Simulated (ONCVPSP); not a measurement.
Building the ONCV potential for Cs (PBE, scalar-relativistic).

* Element: Cs
* Generator: ONCVPSP 4.0.1
* Type: optimised norm-conserving Vanderbilt (ONCV)
* Functional: PBE
* Relativity: scalar-relativistic
* Frozen core: [Kr] 4d10
* Valence charge: 9
* Reference configuration: 5s2 5p6 6s1
* Partial waves: 5s+6s: rc 2.45 bohr, ncon 4, nbas 7, qcut 6.3 1/bohr, 2 projectors; 5p: rc 2.10 bohr, ncon 3, nbas 6, qcut 3.7 1/bohr, 3 projectors, debl 3.8 Ha; d scattering state at 0.06 Ha: rc 2.35 bohr, ncon 3, nbas 6, qcut 3.9 1/bohr, 3 projectors, debl 3.5 Ha
* Local potential: polynomial inside 1.95 bohr (lpopt 3, dvloc0 0 Ha)
* Core correction: Teter function, fcfact 2, rcfact 1.6

All-electron outer shells of the reference configuration (PBE, scalar-relativistic, ld1.x):

```
shell  level (eV)  outermost node (bohr)  outermost maximum (bohr)
   5s      -26.73                   0.82                      1.54
   5p      -13.52                   0.89                      1.79
   6s       -2.09                   2.11                      4.80
```

(1) Does this generation succeed?

Results:

(1) No. ONCVPSP 4.0.1 stopped with "ERROR pspot: first pseudo wave function has node, program will stop": the optimised pseudo-wave of the first projector has a node, so the radial equation cannot be inverted for a potential. It happened in the s channel.

The ONCVPSP run behind this lasted 0.21 s of wall time on one thread (processor not recorded).
